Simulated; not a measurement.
Values are calculated unless marked as measured or tabulated.
Np4+, 89 electrons, occupied as [Hg] 5f3 6p4 6d2 (not the ground configuration).

Code: a radial shooting solver on a logarithmic mesh with Libxc functionals. Model: Dirac Kohn-Sham, PBE, spin-unpolarised, spherical densities, finite nucleus; open shells fill j = l - 1/2 first; Fermi nuclear charge, rms radius 5.7436 fm.

Energy parts (eV):
| part | energy |
|---|---|
| total | -785204.43 |
| kinetic | 965822.34 |
| electron-nucleus | -2026338.30 |
| Hartree | 288551.84 |
| exchange-correlation | -13240.30 |

Orbitals (lengths in bohr, moments of r in powers of bohr; <r^-3> diverges for s and p1/2; r(90%) holds 90 % of the orbital's charge):
orbital	occ.	eigenvalue (eV)	<r^-3>	<r>	r(90%)
1s1/2	2	-118778.8	-	0.01344	0.0249
2s1/2	2	-22312.51	-	0.05562	0.0881
2p1/2	2	-21548.49	-	0.04494	0.0762
2p3/2	4	-17509.88	36750	0.05531	0.0899
3s1/2	2	-5685.985	-	0.1448	0.214
3p1/2	2	-5333.005	-	0.1359	0.206
3p3/2	4	-4399.883	9159	0.1546	0.232
3d3/2	4	-3834.123	1632	0.1332	0.207
3d5/2	6	-3645.868	1248	0.1387	0.214
4s1/2	2	-1491.265	-	0.3146	0.451
4p1/2	2	-1330.625	-	0.3126	0.453
4p3/2	4	-1085.996	2430	0.3493	0.504
4d3/2	4	-828.4487	407.0	0.3456	0.512
4d5/2	6	-783.5838	302.8	0.3565	0.527
4f5/2	6	-445.0136	75.23	0.3447	0.534
4f7/2	8	-433.2099	70.31	0.3501	0.542
5s1/2	2	-367.0531	-	0.6535	0.922
5p1/2	2	-303.9696	-	0.6785	0.965
5p3/2	4	-245.1915	582.2	0.7568	1.08
5d3/2	4	-152.1533	81.38	0.8427	1.22
5d5/2	6	-143.3386	59.76	0.8698	1.26
6s1/2	2	-89.6861	-	1.404	1.98
6p1/2	2	-70.3812	-	1.540	2.19
6p3/2	2	-59.3992	107.0	1.730	2.46
5f5/2	3	-45.3325	7.623	1.241	1.93
5f7/2	0	-44.1916	7.013	1.265	1.97
6d3/2	2	-35.6695	10.91	2.216	3.20
6d5/2	0	-34.4923	8.030	2.284	3.30
7s1/2	0	-32.1438	-	2.955	4.12
7p1/2	0	-26.5313	-	3.310	4.63
7p3/2	0	-23.9855	25.90	3.618	5.04
7d3/2	0	-16.6854	3.139	4.563	6.40
6f5/2	0	-16.4816	0.8187	3.866	5.57
6f7/2	0	-16.3574	0.7801	3.901	5.62

The highest occupied level is 6d3/2 at -35.669 eV. The configuration is held as typed, so some empty levels lie below it. Summed over all electrons, <r^2> = 50.64 bohr^2, which gives a Langevin (diamagnetic) susceptibility term of -40.1 x 10^-6 cm^3/mol. The electron density at the nucleus is 6.755e+06 e/bohr^3. The density falls to 0.001 e/bohr^3 at r = 3.73 bohr.

Cost: the calculation behind this needed 0.23 s (wall time) on one thread of AMD EPYC 7R43. The host was shared with other jobs.
